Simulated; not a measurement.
Reactions of `O[Si](O)(F)O[SiH3]`.

Computed with an electronic-structure code on PBE0-D4/def2-TZVP structures; ΔE is electronic, products minus reactants. CCSD(T)/CBS is the MP2 limit (def2-TZVPP, def2-QZVPP) plus CCSD(T) − MP2 in def2-TZVPP, frozen cores. This one scheme is used for every species. Functionals use def2-TZVPP. Open shells (•) are unrestricted, without spin–orbit coupling. Elements past krypton have def2 core potentials. For Br, Ga, In outer-core shells are correlated without core-valence functions, which leaves a few kJ/mol of doubt a bond. Scalar relativity is left out up to krypton. One conformer a species, not always the lowest.

| reaction | CCSD/CBS(def2) (eV) | ωB97M-V (eV) | PBE-D4 (eV) |
| --- | --- | --- | --- |
| `O[Si](O)(F)O[SiH3]` + `C=CCF` → `C=C[Si](O)(O)F` + `FCO[SiH3]` | 1.66 | 1.55 | 1.42 |
| `O[Si](O)(F)O[SiH3]` + `C[O][In]([NH2])[F]` → `CO[Si](O)(O)O[SiH3]` + `[NH2][In]([F])[F]` | 0.12 | 0.04 | 0.05 |
| `O[Si](O)(F)O[SiH3]` + `OC(F)F` → `FC(F)O[SiH3]` + `O[Si](O)(O)F` | 0.27 | 0.24 | 0.24 |
| `O[Si](O)(F)O[SiH3]` + `F[SiH3]` → `O[Si](O)(F)[SiH2]F` + `O[SiH3]` | 1.68 | 1.64 | 1.29 |
| `O[Si](O)(F)O[SiH3]` + `CN[SiH3]` → `CN([SiH3])[SiH3]` + `O[Si](O)(O)F` | 0.55 | 0.51 | 0.45 |
| `O[Si](O)(F)O[SiH3]` + `[SiH3][O][Ga]([Cl])[Cl]` → `O[Si](F)(O[SiH3])O[SiH3]` + `[OH][Ga]([Cl])[Cl]` | -0.07 | -0.07 | -0.08 |
| `O[Si](O)(F)O[SiH3]` + `[SiH3]`• → `O[Si](O)(F)O[SiH2]`• + SiH₄ | 0.09 | 0.06 | 0.01 |
| `O[Si](O)(F)O[SiH3]` + `C[NH][Al]([F])[Br]` → `O[Si](F)(Br)O[SiH3]` + `C[NH][Al]([OH])[F]` | 0.57 | 0.54 | 0.47 |

Task: Give the CCSD(T)/CBS values in the same order. (An estimate is asked.)

Result: The calculation gave: 1.62, 0.12, 0.26, 1.64, 0.52, -0.06, 0.08, 0.54 eV.

Largest T1 diagnostic: 0.016, for `[NH2][In]([F])[F]`.

Wall times of runs on species here (4 to 15 atoms): PBE-D4/def2-TZVPP single point (24 runs), 0.6 to 6 s each on 2 to 4 threads, plus one NVIDIA H100 GPU for 3 of the runs; PBE0-D4/def2-TZVP vibrational analysis (19 runs), 7.5 s to 4.1 min each on 2 to 4 threads, plus one NVIDIA H100 GPU for one of the runs. They ran on various AMD EPYC, Arm Neoverse and Intel Xeon processors (where recorded). Some hosts and some GPUs were shared, so the times are rough. The program was a development build.
